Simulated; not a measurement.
# A basis-limit estimate, worked out

An elementary step of CH4BCl2N, closed shell (CH₄BCl₂N ([CH3][NH][B]([Cl])[Cl]) → CH₃BClN ([CH3][N][B][Cl]) + HCl; bonds formed: Cl2–H5; bonds broken: B1–Cl2, N3–H5). “Start” is the structure reached by relaxing down from the saddle towards the reactants; PBE0-D4/def2-TZVP structures. The saddle:

```
9
angstrom
B -0.7632 -0.6399 0.9032
Cl -0.9612 -2.4139 -1.0287
N -0.0359 -0.0436 0.0259
C 0.7609 1.1068 -0.2688
H -0.2813 -1.0663 -0.7844
Cl -1.6480 -1.1765 2.2239
H 0.7902 1.8007 0.5731
H 0.3554 1.6297 -1.1378
H 1.7830 0.8030 -0.5062
```

Computed with an electronic-structure code (basis: def2-TZVPP and def2-QZVPP); correlated methods freeze the cores.

Energies in eV:

| quantity | saddle | start |
| --- | --- | --- |
| Hartree–Fock, triple zeta (X = 3) | -28256.50077 | -28259.96252 |
| Hartree–Fock, quadruple zeta (X = 4) | -28257.34565 | -28260.80085 |
| MP2 correlation, X = 3 | -23.77911 | -23.41875 |
| MP2 correlation, X = 4 | -25.73423 | -25.36600 |
| CCSD(T) correlation, X = 3 | -26.14054 | -25.82367 |

Task: Work out the barrier at the basis limit: extrapolate Hartree–Fock as E(X) = E∞ + A exp(−7.88 √X) and the MP2 correlation as E(X) = E∞ + B X^−2.97 (the exponents that Neese and Valeev fitted for def2-TZVPP and QZVPP), then add CCSD(T) − MP2 in triple zeta.

Result: Each step is linear, so take the differences first (saddle − start): Hartree–Fock 3.46175 (X = 3) and 3.45520 (X = 4); MP2 correlation -0.36036 and -0.36823; CCSD(T) correlation -0.31687.
Two points give E∞ = E(4) + w [E(4) − E(3)], with w = 1/(exp(7.88 (2 − √3)) − 1) = 0.1377 for Hartree–Fock and w = 1/((4/3)^2.97 − 1) = 0.7407 for the correlation.
Hartree–Fock: 3.45520 + 0.1377 × (-0.00655) = 3.4543 eV.
MP2 correlation: -0.36823 + 0.7407 × (-0.00787) = -0.3741 eV.
CCSD(T) − MP2: -0.31687 − (-0.36036) = 0.0435 eV.
Sum: 3.4543 + (-0.3741) + 0.0435 = 3.1237 eV, or 72.03 kcal/mol. Plain CCSD(T) in triple zeta gives 3.1449 eV, so the larger basis shifts the result by -0.0212 eV.

No T1 diagnostic of these runs exceeds 0.014.

Labels in which every atom is bracketed show which atoms are joined, not bond orders.

For scale, one of the runs: CCSD(T)/def2-TZVPP, 233 basis functions, launched by `dft run in.yaml --threads 4 --pin off --events-out ev --progress --plain --max-ram 9574MiB`. The run took 3 min on 4 CPU threads of an Intel Xeon (shared host), with 4.1 GiB of host memory at its peak.
